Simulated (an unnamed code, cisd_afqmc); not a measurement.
System: AsH$_{3}$, charge 0, singlet. AsH3 (SMILES [AsH3]).
B3LYP-D3(BJ)/def2-TZVP minimum from the unnamed code:
```xyz
4

As     0.0003     0.0002     0.0708
H     -0.7759    -1.0063    -0.7723
H     -0.4876     1.1692    -0.7786
H      1.2523    -0.1682    -0.7839
```
Charge 0, spin multiplicity 1.

Atomisation energy term by term, kcal/mol (programs: unnamed code, cisd_afqmc). Open shells are spin-unrestricted; no spin-orbit coupling. Correlated methods leave the cores frozen (noble-gas shells, and filled d and f shells in the p block). No relativity. The Monte Carlo rows (phaseless AFQMC, CISD trial, step 0.005/hartree) carry one-sigma bars that omit the constraint's bias. Outlying blocks are dropped, and bars are widened where a walk drifts. Over all cases where full CI ran beside it in this data, AFQMC minus full CI had a median of +0.1 mEh and passed +0.4 mEh in a tenth of the cases. CBS(X,Y): correlation extrapolated as X^-3, Hartree-Fock from the larger set (Q,5: extrapolated as (X+1)exp(-9√X)). A bracket is a step between two methods taken in the basis named. Where a partner has so few electrons that a lower coupled-cluster level is exact, that level stands in.

```
term                                                basis  kcal/mol
-----------------------  --------------------------------  --------
Hartree-Fock                         CBS(cc-pVQZ,cc-pV5Z)    149.18
CCSD correlation                     CBS(cc-pVQZ,cc-pV5Z)     67.03
(T)                                  CBS(cc-pVQZ,cc-pV5Z)      2.12
CCSDT(Q) - CCSD(T)                                cc-pVQZ      0.22
CCSDTQ - CCSDT(Q)                                 cc-pVDZ      0.00
minus zero-point energy  B3LYP-D3(BJ)/def2-TZVP, harmonic    -13.62
sum: D0                                                       204.9
```

The step beyond CCSD(T) by other levels: CCSDTQ in cc-pVDZ 0.29; AFQMC/CISD in cc-pVDZ 0.49 ± 0.10; CCSDT(Q) in cc-pVDZ 0.29; CCSDT(Q) in cc-pVTZ 0.20 kcal/mol.
